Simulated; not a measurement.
Reaction (redistribution): `C=C[SiH2]I` + `CO[SiH](F)SC` → `CS[SiH2]I` + `C=C[SiH](F)OC`

Computed with an electronic-structure code on PBE0-D4/def2-TZVP structures; ΔE is electronic, products minus reactants. CCSD(T)/CBS adds triple-zeta CCSD(T) − MP2 to the extrapolated MP2 energy (def2 sets, frozen cores). DFT in def2-TZVPP. B3LYP here is the variant with VWN-RPA as its local correlation; programs differ in this. def2 core potentials past Kr. For I outer-core shells are correlated without core-valence functions, which leaves a few kJ/mol of doubt a bond. Each species was taken in one conformer, which may not be the lowest.

| level | ΔE (eV) |
| --- | --- |
| PBE-D4 | 0.00 |
| PBE | 0.02 |
| r2SCAN | 0.02 |
| B3LYP | 0.03 |
| MP2/def2-TZVPP | 0.00 |
| HF/def2-QZVPP | 0.05 |
| MP2/def2-QZVPP | 0.00 |
| MP2/CBS(def2) | 0.00 |

(1) What does CCSD(T)/CBS give? (An estimate is asked.)

Largest T1 diagnostic among the species: 0.012.

## Answers

(1) The calculation gave: 0.00 eV. The listed levels differ from it by 0.00, 0.02, 0.02, 0.03, 0.00, 0.05, 0.00, 0.00 eV.

In def2-TZVPP, CCSD(T) changes the Hartree–Fock value by −0.04 eV (the triples alone add −0.00 eV) and MP2 changes it by −0.04 eV.

CCSD(T)/CBS has its own doubt, a few kJ/mol and more with outer-core shells, so smaller differences from it don't rank the levels.

Wall times of runs on species here (9 to 13 atoms): PBE-D4/def2-TZVPP single point (4 runs), 2.2 to 7 s each on 2 to 4 threads, plus one NVIDIA H100 GPU for 2 of the runs; PBE0-D4/def2-TZVP vibrational analysis (2 runs), 1.8 to 2.2 min each on 4 threads. They ran on AMD EPYC 7R13 or Arm Neoverse V1 (where recorded). Some hosts and some GPUs were shared, so the times are rough. The program was a development build.
